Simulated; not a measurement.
Cm IV, configuration [Rn] 5f5 7s2 (not the ground configuration). Calculated with a radial shooting solver on a logarithmic mesh with Libxc functionals: scalar-relativistic Kohn-Sham, PBE, spin-polarised, spherical densities, point nucleus; open shells are filled with parallel spins first (spin-orbit coupling, left out, can overturn this in heavy ions).

Radial electron density D(r) = 4 pi r^2 rho(r):

r (bohr)   D(r) (e/bohr)    spin D(r)
0.000715           18.45     4.11e-07
0.0008324          22.39     4.73e-07
0.000969           27.06     5.32e-07
0.001137           32.88     5.78e-07
0.001324           39.35     5.86e-07
0.001554           47.23     5.22e-07
0.001809           55.76     3.36e-07
0.002106           65.29            0
0.002471           76.29    -8.49e-07
0.002876           87.45  -0.00000218
0.003349           98.94  -0.00000442
0.00393            110.9  -0.00000832
0.004575           121.4   -0.0000143
0.005326           130.3   -0.0000236
0.00625            137.1   -0.0000389
0.007276           140.4   -0.0000611
0.008538           140.3   -0.0000962
0.00994            136.9    -0.000145
0.01157            131.4    -0.000216
0.01358            125.6    -0.000323
0.01581            122.7    -0.000466
0.0184             125.1    -0.000664
0.0216             135.0    -0.000957
0.02514            150.9     -0.00134
0.02927            169.6     -0.00185
0.03435            185.7     -0.00248
0.03999            191.3     -0.00289
0.04693            184.0     -0.00215
0.05463            168.5      0.00208
0.0636             154.5       0.0150
0.07463            152.6       0.0486
0.08688            165.2        0.116
0.1011             181.3        0.240
0.1187             183.8        0.453
0.1382             164.4        0.734
0.1622             133.4         1.07
0.1888             116.5         1.34
0.2198             121.5         1.43
0.2579             134.8         1.21
0.3002             131.4        0.724
0.3495             106.2        0.193
0.4102             72.70      -0.0161
0.4775             52.63        0.466
0.5559             46.28         1.68
0.6523             43.64         3.40
0.7594             37.41         4.79
0.8912             28.16         5.43
1.037              20.79         5.09
1.208              15.81         4.07
1.417              11.72         2.71
1.65               8.081         1.55
1.921              5.013        0.751
2.254              2.897        0.288
2.624              1.802       0.0913
3.055              1.145       0.0151
3.585             0.6288     -0.00774
4.174             0.2823     -0.00842
4.898            0.08842     -0.00413
5.702            0.02033     -0.00128
6.638           0.003082    -0.000247
7.79           0.0002546   -0.0000252

D(r) has 4 maxima, at r = 0.00782, 0.0397, 0.111, 0.273 bohr, and minima at 0.0161, 0.0700, 0.195 bohr, inside which lie 1.82, 10.75, 30.07 electrons.

Time and hardware: the calculation behind this took 0.5 s of wall time on one thread (processor not recorded).
